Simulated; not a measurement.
Question: Species: Mt I. Configuration: [Hg] 5f14 6p5.5 6d7 7s2 7p0.5 (fractional occupations, a model configuration). All-electron calculation, Dirac Kohn-Sham, PBE, spin-unpolarised, spherical densities, point nucleus; open shells are shared between the two j in proportion to 2j + 1. Program: a radial shooting solver on a logarithmic mesh with Libxc functionals. Some entries of the table are withheld. Estimate them.

orbital,occ.,eigenvalue (eV),<r> (bohr)
1s1/2,2,-178939.9,0.01026
2s1/2,2,-35879.10,(1)
2p1/2,2,-34720.72,0.03314
2p3/2,4,-25383.21,0.04605
3s1/2,2,-9528.816,0.1116
3p1/2,2,-9015.356,(2)
3p3/2,4,-6770.632,(3)
3d3/2,4,(4),0.1082
3d5/2,6,(5),0.1145
4s1/2,2,-2675.210,0.2399
4p1/2,2,-2435.670,0.2362
4p3/2,4,-1803.370,0.2786
4d3/2,4,-1451.150,0.2704
4d5/2,6,-1346.674,0.2818
4f5/2,6,-883.6037,0.2616
4f7/2,8,-853.2348,0.2669
5s1/2,2,-672.2072,0.4778
5p1/2,2,-569.0165,0.4882
5p3/2,4,-392.4642,0.5732
5d3/2,4,-247.9681,0.6109
5d5/2,6,-222.7364,0.6372
6s1/2,2,-115.1831,0.9969
6p1/2,1.83333,(6),1.077
5f5/2,6,(7),0.7665
5f7/2,8,(8),0.7858
6p3/2,3.66667,(9),1.321
7s1/2,2,-9.4681,2.610
6d3/2,2.8,-9.2318,1.832
6d5/2,4.2,-6.8666,1.992
7p1/2,0.166667,-3.3632,3.463
7p3/2,0.333333,-1.3381,5.081

Answer: 
(1) 2s1/2 <r> (bohr): 0.04220
(2) 3p1/2 <r> (bohr): 0.1037
(3) 3p3/2 <r> (bohr): 0.1268
(4) 3d3/2 eigenvalue (eV): -6040.016
(5) 3d5/2 eigenvalue (eV): -5645.440
(6) 6p1/2 eigenvalue (eV): -80.2223
(7) 5f5/2 eigenvalue (eV): -55.1397
(8) 5f7/2 eigenvalue (eV): -50.2161
(9) 6p3/2 eigenvalue (eV): -46.2541

The calculation behind this took 0.26 s (wall time) on one thread (processor not recorded).
